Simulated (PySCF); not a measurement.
Isomers of C6H10O, one GFN2-xTB conformer each. Single-point energies are computed at PBE0/pcSseg-1 (PySCF, gas phase, no added dispersion term), electronic only.

Task: Rank them by PBE0/pcSseg-1 energy, lowest first (kcal/mol).
A. `[CH3:1][O:2][C@@:3]12[CH2:4][C@@H:5]([CH2:6]1)[CH2:7]2` with C1–O2–C3–C4 180°
B. `[CH2:1]=[C:2]([O:3][CH3:4])[CH:5]1[CH2:6][CH2:7]1` with C1–C2–O3–C4 0°, C1–C2–C5–C6 -36°
C. `[CH3:1][CH2:2][CH:3]1[CH2:4][C:5](=[O:6])[CH2:7]1` with C1–C2–C3–C4 72°
D. `[CH3:1][C:2](=[O:3])[CH:4]=[C:5]([CH3:6])[CH3:7]` with C1–C2–C4–C5 -173°
E. `[CH2:1]=[CH:2][C:3](=[O:4])[CH:5]([CH3:6])[CH3:7]` with C1–C2–C3–O4 2°, C2–C3–C5–C6 -78°
F. `[CH2:1]=[C:2]([CH3:3])[C@@H:4]1[CH2:5][CH2:6][O:7]1` with C1–C2–C4–C5 103°
G. `[CH2:1]=[CH:2][CH:3]([CH:4]=[CH2:5])[O:6][CH3:7]` with C1–C2–C3–C4 -112°, C2–C3–C4–C5 98°, C2–C3–O6–C7 -69°
H. `C1(C)CCOC=1C`

Result: D (0.0), H (3.5), C (6.0), E (7.0), F (29.9), B (33.2), G (40.4), A (47.8).

As drawn, the lowest has a C=O bond and a C=C bond outside aromatic rings, which the highest lacks; the highest has a four-membered ring, which the lowest lacks. Neighbours under 2.5 kcal/mol apart (CC1=C(C)OCC1 and CCC1CC(=O)C1; CCC1CC(=O)C1 and C=CC(=O)C(C)C) can change places with a better method, another conformer or zero-point energy. GFN2-xTB itself gives, in the same order: 12.6, 0.0, 7.3, 22.8, 28.4, 28.9, 45.9, 37.4. GFN2-xTB puts CC1=C(C)OCC1 lowest instead; measured from each level's own lowest isomer, the values differ by up to 15.8 kcal/mol (C=CC(=O)C(C)C: 22.8 against 7.0).

Task: Which frontier levels, dipoles and rotational constants go with these structures?

Result: 
```
           SMILES  HOMO (eV, PBE0/pcSseg-1)  LUMO (eV)  dipole (D)     A, B, C (MHz)
    CC(=O)C=C(C)C                     -6.94      -1.26        3.01  5049, 1669, 1286
     CC1=C(C)OCC1                     -5.66       1.21        1.08  3365, 3021, 1658
     CCC1CC(=O)C1                     -7.11      -0.56        3.16  7372, 1478, 1331
    C=CC(=O)C(C)C                     -7.23      -1.63        2.66  4747, 1790, 1483
C=C(C)[C@@H]1CCO1                     -7.09       0.54        2.17  5025, 2058, 1676
     C=C(OC)C1CC1                     -6.35       0.94        0.51  6579, 1589, 1435
      C=CC(C=C)OC                     -7.32      -0.36        1.26  3111, 2186, 1425
    COC12CC(C1)C2                     -7.28       1.64        1.29  5523, 2171, 2098
```

Run times: 8 timed runs behind this (PBE0/pcSseg-1 NMR shielding; inputs of 17 atoms) took 16 to 62 s of wall time each (median 20 s), on one thread of Intel Xeon 6975P-C (where recorded). Some hosts were shared with other jobs, which can slow a run.
